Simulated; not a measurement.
Results of a calculation; reference values are marked as such.
All-electron atom: Pb V in [Xe] 4f14 5d10 (the NIST ground configuration). Code: a radial shooting solver on a logarithmic mesh with Libxc functionals. Model: Dirac Kohn-Sham, LDA (Slater exchange, VWN5 correlation), spin-unpolarised, spherical densities, point nucleus.

Unscreened Slater integrals over Kohn-Sham orbitals (hartree). Large and small components are both included.

| integral | value |
|---|---|
| F0(5d5/2,5d5/2) | 0.70564 |
| F2(5d5/2,5d5/2) | 0.37067 |
| F4(5d5/2,5d5/2) | 0.24801 |
| F0(5d5/2,5d3/2) | 0.71655 |
| F2(5d5/2,5d3/2) | 0.37599 |
| G2(5d5/2,5d3/2) | 0.37537 |
| G4(5d5/2,5d3/2) | 0.25126 |
| F0(5d5/2,5p3/2) | 0.78284 |
| F2(5d5/2,5p3/2) | 0.39872 |
| G1(5d5/2,5p3/2) | 0.49059 |
| G3(5d5/2,5p3/2) | 0.30540 |
| F0(5d5/2,5p1/2) | 0.80718 |
| G3(5d5/2,5p1/2) | 0.27992 |
| F0(5d3/2,5d3/2) | 0.72810 |
| F2(5d3/2,5d3/2) | 0.38230 |
| F0(5d3/2,5p3/2) | 0.79862 |
| F2(5d3/2,5p3/2) | 0.41140 |
| G1(5d3/2,5p3/2) | 0.51341 |
| G3(5d3/2,5p3/2) | 0.31971 |
| F0(5d3/2,5p1/2) | 0.82498 |
| G1(5d3/2,5p1/2) | 0.47845 |
| F0(5p3/2,5p3/2) | 0.89786 |
| F2(5p3/2,5p3/2) | 0.48375 |
| F0(5p3/2,5p1/2) | 0.93836 |
| G2(5p3/2,5p1/2) | 0.48916 |
| F0(5p1/2,5p1/2) | 0.98730 |

Cost: the calculation behind this needed 0.16 s on one thread (processor not recorded).
